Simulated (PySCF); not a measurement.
## La(NC)3 at several levels of theory

Computed with PySCF 2.14.0 (density fitting, no spin-orbit coupling) at the geometry relaxed with BP86:

```xyz
7
La(NC)3 (singlet)
La    0.0000    0.0000    0.0000
N     2.3415    0.0000    0.0000
C     3.5422    0.0000    0.0000
N    -1.1707    2.0278    0.0000
C    -1.7711    3.0677    0.0000
N    -1.1708   -2.0278    0.0000
C    -1.7711   -3.0676    0.0000
```

| level | basis | state | HOMO (eV) | gap (eV) | charge on La1 (e) | population of f-type functions on La1 (polarisation alone where 4f lies in the core) | dipole about the centre of mass (D) | largest force component (eV/Å) |
| --- | --- | --- | --- | --- | --- | --- | --- | --- |
| BP86 | La lcecp-1-SVP with ECP46, N def2-SVP, C def2-SVP | singlet | -7.14 | 3.11 | 1.32 | 0.07 | 0.00 | 0.00 |
| HF | the same | singlet | -12.57 | 11.78 | 1.87 | 0.06 | 0.00 | 4.15 |
| PBE0 | the same | singlet | -8.60 | 5.20 | 1.49 | 0.07 | 0.00 | 1.41 |
| M06-L | the same | singlet | -7.26 | 3.87 | 1.63 | 0.06 | 0.00 | 1.16 |
| BP86 | La lcecp-1-TZVP with ECP46, N def2-TZVP, C def2-TZVP | singlet | -7.33 | 3.30 | 1.71 | 0.09 | 0.00 | 0.91 |
| BP86 | La x2c-SVPall, N x2c-SVPall, C x2c-SVPall | singlet | -7.16 | 3.17 | 1.36 | 0.16 | 0.00 | 0.43 |

In the lcecp rows the 4f levels are missing from HOMO and gap, and the state counts the valence alone.

Charges are Mulliken's, which hang on the basis. The relaxation used the grid (50, 194), these runs (75, 302) or, all-electron (x2c bases, spin-free X2C Hamiltonian), (99, 590).

Q: What does TPSS with La lcecp-1-SVP with ECP46, N def2-SVP, C def2-SVP give here?

A: state singlet, HOMO (eV) -7.20, gap (eV) 3.29, charge on La1 (e) 1.41, population of f-type functions on La1 (polarisation alone where 4f lies in the core) 0.06, dipole about the centre of mass (D) 0.00, largest force component (eV/Å) 0.39. Time: 11 s on 2 threads of Arm Neoverse V1, with other jobs on the host, from an already converged density.

In the first row's basis the gap widens with exact exchange: 3.1 to 3.9 eV for BP86, TPSS, M06-L (none); 5.2 eV for PBE0 (a fixed share); 11.8 eV for Hartree–Fock (rising or full at long range).

A frequency check found unstable modes (1, the lowest at -38 cm⁻¹), so the relaxed geometry is a saddle point, or these are noise.
